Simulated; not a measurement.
C₃H₄CuFN₂⁺, that is Cu(pzH)F with one electron fewer. Total charge 1; doublet. Geometry PBE-D4/def2-SVP, that of the neutral singlet; atoms count from 1.

```xyz
11

Cu    1.637   -1.904   -0.064
N     0.406   -0.524    0.030
C    -0.588   -0.295    0.915
C    -1.279    0.893    0.592
C    -0.646    1.382   -0.549
N     0.351    0.506   -0.847
H    -0.753   -1.000    1.738
H    -2.127    1.338    1.120
H    -0.826    2.272   -1.162
H     1.023    0.537   -1.615
F     2.803   -3.205   -0.159
```

Estimate the Mulliken populations from the PBE0/def2-TZVP orbitals of the program.


```csv
atom,charge (e),spin (α − β),d electrons
Cu1,0.85,0.83,9.38
N2,-0.03,0.02,–
C3,-0.10,0.01,–
C4,-0.11,0.00,–
C5,-0.02,0.00,–
N6,-0.13,0.00,–
H7,0.20,0.00,–
H8,0.21,0.00,–
H9,0.22,0.00,–
H10,0.29,0.00,–
F11,-0.38,0.14,–
```
Mulliken values depend strongly on the basis.

Where does the spin sit?

Summed by element: Cu 0.83, N 0.02, C 0.00, H 0.01, F 0.14, of 1 unpaired in all. Largest on single atoms: Cu1 0.83, F11 0.14, N2 0.02.

And the Mayer bond orders between heavy atoms (over 0.3)?

Cu1–N2 0.76 (1.85 Å); Cu1–F11 0.95 (1.75 Å); N2–C3 1.45 (1.35 Å); N2–N6 1.06 (1.35 Å); C3–C4 1.45 (1.41 Å); C4–C5 1.50 (1.39 Å); C5–N6 1.32 (1.36 Å).
